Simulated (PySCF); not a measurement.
Here is a job for PySCF.
```python
from pyscf import gto, scf
import numpy

mol = gto.Mole()
mol.atom = '''
    O     0.00700000    0.37900000   -0.00000000
    H    -0.77590000   -0.17530000   -0.00000000
    H     0.76890000   -0.20370000    0.00000000
'''
mol.basis = 'def2-tzvpd'
mol.spin = 2
mol.verbose = 4
mol.build()
print('smallest overlap eigenvalue', numpy.linalg.eigvalsh(mol.intor('int1e_ovlp'))[0])

mf = scf.UHF(mol)
mf = mf.density_fit(auxbasis='def2-universal-jkfit')
mf.kernel()
mf.analyze()
```

**Question.** What is the computed number of basis functions (DF-HF/def2-TZVPD run with PySCF)?

**Answer.** 58

**Question.** Give the total energy at the level DF-HF/def2-TZVPD.

**Answer.** -75.8371 Eh

**Question.** What nuclear repulsion energy does DF-HF/def2-TZVPD give?

**Answer.** 9.1693 Eh

**Question.** What is the computed <S^2> (DF-HF/def2-TZVPD)?

**Answer.** 2.006

**Question.** Give the dipole moment at the level DF-HF/def2-TZVPD.

**Answer.** 1.65 D

**Question.** What is the computed HOMO energy (DF-HF/def2-TZVPD)?

**Answer.** -4.97 eV

These values belong to triplet water (`mol.spin = 2`), an excited state: water's ground state is a closed-shell singlet. The SCF solution isn't shown to be the lowest triplet.
